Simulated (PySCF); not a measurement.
Species: C₂H₄B₂Cl₂F₂.
Atom-mapped SMILES: `[F:1][B:2]([F:3])[CH2:4][CH2:5][B:6]([Cl:7])[Cl:8]` (hydrogens: H9, H10 on C4; H11, H12 on C5)

Cartesian coordinates in Å at the PBE0-D3(BJ)/def2-SVP level; atoms count from 1:
```
atom  x, y, z in Å
F1    -2.0145    1.9029   -0.3103
B2    -1.5034    0.7118   -0.0478
F3    -2.0122   -0.3074   -0.7251
C4    -0.4448    0.4802    1.0821
C5     0.5276   -0.6671    0.8084
B6     1.4184   -0.5122   -0.4644
Cl7    1.0253    0.6879   -1.6918
Cl8    2.8122   -1.5335   -0.7374
H9     0.0926    1.4217    1.2760
H10   -1.0225    0.2750    2.0033
H11   -0.0240   -1.6161    0.6551
H12    1.1841   -0.8717    1.6715
```

All values: PBE0/pcSseg-1 and wB97X-D/def2-SVPD (PySCF, non-relativistic), on one gas-phase PBE0-D3(BJ)/def2-SVP geometry that isn't relaxed in the solvent. The solvent is an IEF-PCM continuum (Bondi radii, 1.10 Å for H, scaled by 1.2). Only the electrostatic response of the medium enters.

Gas phase at PBE0/pcSseg-1: HOMO -9.24 eV, LUMO -1.51 eV, dipole 2.35 D.

Q: What does the continuum do to the energy, the frontier levels and the dipole at PBE0/pcSseg-1 in cyclohexane and methanol?

A: 
| solvent | ε | E(solvent) − E(gas) (kJ/mol) | polarisation term (kJ/mol) | distortion of the solute (kJ/mol) | HOMO (eV) | LUMO (eV) | dipole (D) |
| --- | --- | --- | --- | --- | --- | --- | --- |
| cyclohexane | 2.017 | -5.52 | -5.81 | 0.29 | -9.15 | -1.39 | 2.58 |
| methanol | 32.61 | -13.57 | -15.46 | 1.89 | -9.04 | -1.26 | 2.97 |

The polarisation term is half the interaction of the solute with the surface charges that it induces; the rest is the cost of distorting the solute's density. The sum is the electrostatic part of solvation alone. From cyclohexane to methanol the lowering changes by a factor 2.46, Onsager's factor (ε − 1)/(2ε + 1) by 2.36 and ε itself by 16.2.

Q: Which radius a makes the point-dipole formula ΔE = −[(ε − 1)/(2ε + 1)]·μ²/a³ give the value in methanol, with the gas-phase dipole?

A: μ = 0.924 au and |ΔE| = 0.00517 Eh give a = 2.27 Å; the farthest nucleus lies 3.36 Å from the centroid of the nuclei, so such a sphere wouldn't even hold the nuclei. The formula assumes a rigid point dipole at the centre of a sphere.

Q: Give the dipole vector in the frame of the coordinates (D, pointing from negative to positive charge), gas and methanol.

A: Gas (0.50, -0.54, 2.23), solvent (0.49, -0.67, 2.85). Its length changes by +26 % and its direction by 3°.

Q: Which ESP-fitted charges (PBE0/pcSseg-1) respond most in cyclohexane (means over atoms taken as equivalent)?

A: 
```tsv
atoms	environment	gas (e)	solvent (e)	change
B6	three-coordinate boron	+0.178	+0.189	+0.011
B2	three-coordinate boron	+0.695	+0.706	+0.011
Cl7/Cl8	chlorine bonded to B	-0.115	-0.124	-0.009
F1/F3	boron-bound fluorine	-0.299	-0.307	-0.008
C5	sp3 carbon bound to boron	+0.108	+0.113	+0.005
H9/H10	methylene hydrogen	+0.075	+0.079	+0.004
H11/H12	methylene hydrogen	+0.010	+0.013	+0.003
C4	sp3 carbon bound to boron	-0.326	-0.327	-0.001
```

Q: Which Mayer bond orders change most in cyclohexane?

A: 
```json
{"bond": "B6–Cl8", "length (Å)": "1.749", "gas": "1.164", "solvent": "1.154", "change": "-0.010"}
{"bond": "B6–Cl7", "length (Å)": "1.761", "gas": "1.129", "solvent": "1.121", "change": "-0.008"}
{"bond": "F1–B2", "length (Å)": "1.322", "gas": "1.124", "solvent": "1.117", "change": "-0.007"}
{"bond": "B2–C4", "length (Å)": "1.566", "gas": "0.984", "solvent": "0.990", "change": "+0.006"}
{"bond": "B2–F3", "length (Å)": "1.325", "gas": "1.095", "solvent": "1.090", "change": "-0.005"}
{"bond": "C5–B6", "length (Å)": "1.561", "gas": "1.032", "solvent": "1.037", "change": "+0.005"}
{"bond": "C4–H10", "length (Å)": "1.107", "gas": "0.928", "solvent": "0.925", "change": "-0.003"}
{"bond": "C5–H11", "length (Å)": "1.108", "gas": "0.910", "solvent": "0.907", "change": "-0.003"}
```

Gas phase at wB97X-D/def2-SVPD: HOMO -11.09 eV, LUMO 0.30 eV, dipole 2.30 D.

Q: What does the continuum do to the energy, the frontier levels and the dipole at wB97X-D/def2-SVPD in cyclohexane?

A: 
```json
{"solvent": "cyclohexane", "ε": "2.017", "E(solvent) − E(gas) (kJ/mol)": "-5.56", "polarisation term (kJ/mol)": "-5.88", "distortion of the solute (kJ/mol)": "0.32", "HOMO (eV)": "-11.00", "LUMO (eV)": "0.41", "dipole (D)": "2.56"}
```

Q: How does the static polarisability (wB97X-D/def2-SVPD, frozen core, with the continuum's full static response) change?

A: 
```tsv
medium	isotropic (au)	principal values (au)	⟨r²⟩ of the electrons (bohr²)
gas	75.9	61.9, 75.9, 89.8	1576.1
cyclohexane	84.2	68.8, 84.8, 98.9	1576.3
```

The isotropic value in cyclohexane is 1.11 times the gas-phase one; no cavity-field correction is applied. ⟨r²⟩ is taken about the centre of nuclear charge.

wB97X-D is run here without its empirical dispersion term; that term would change no orbital, density or response property at a fixed geometry.

Wall time of the runs with 12 atoms in the input: PBE0/pcSseg-1 NMR shielding (3 runs), 15 to 17 s each; TDDFT wB97X-D/def2-SVPD (2 runs), 33 s to 4.1 min each. They ran on one thread of Arm Neoverse V2. The times give a sense of scale, and aren't a controlled comparison. The hosts were shared with other jobs, which can slow a run.
